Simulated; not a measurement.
Ionisation ladder of thallium, from Tl I to Tl IX. Each ion is in the ground configuration listed by NIST, and IE = E(next ion) - E(this ion). Method: scalar-relativistic Kohn-Sham, PBE, spin-unpolarised, spherical densities, finite nucleus; Fermi nuclear charge, rms radius 5.4759 fm; computed with a radial shooting solver on a logarithmic mesh with Libxc functionals.

species,configuration,E (hartree),"IE, Delta-SCF (eV)",-e(HOMO) (eV),HOMO,"IE, NIST (eV)",kind,error (eV)
Tl I,[Hg] 6p1,-20240.6932,5.169,2.372,6p,6.108,exp.,-0.939
Tl II,[Hg],-20240.5032,20.769,16.300,6s,20.428,exp.,+0.341
Tl III,[Xe] 4f14 5d10 6s1,-20239.7400,30.126,25.360,6s,29.852,exp.,+0.274
Tl IV,[Xe] 4f14 5d10,-20238.6328,51.790,44.319,5d,51.14,exp.,+0.650
Tl V,[Xe] 4f14 5d9,-20236.7296,67.378,59.454,5d,62.6,exp.,+4.778
Tl VI,[Xe] 4f14 5d8,-20234.2535,83.812,75.489,5d,80,theory,+3.812
Tl VII,[Xe] 4f14 5d7,-20231.1735,101.00,92.323,5d,98,theory,+3.1
Tl VIII,[Xe] 4f14 5d6,-20227.4616,118.89,109.88,5d,116,theory,+2.9
Tl IX,[Xe] 4f14 5d5,-20223.0926,137.40,128.10,5d,135,theory,+2.4

Reference values: NIST Atomic Spectra Database (exp. = measured, semi-emp. = semi-empirical, theory = theoretical value adopted there). The ionisation energy per charge of the ion left behind rises most, in proportion, at Tl II ([Hg]), from 5.169 to 10.385 eV. Against the entries that are not theoretical the mean signed error is -0.8 % and the largest -15.4 %. Spin polarisation and multiplet splitting are left out, so open shells lie too high by an amount that depends on their filling. Spin-orbit splitting is averaged out at the scalar-relativistic level.

Beside tabulated values, note that spin-unpolarised runs miss the spin-polarisation part of the exchange energy of open shells, and scalar-relativistic runs lack spin-orbit coupling.

Cost: 10 timed runs behind this took 0.15 to 4 s of wall time each (median 0.16 s), on one thread (processor not recorded).
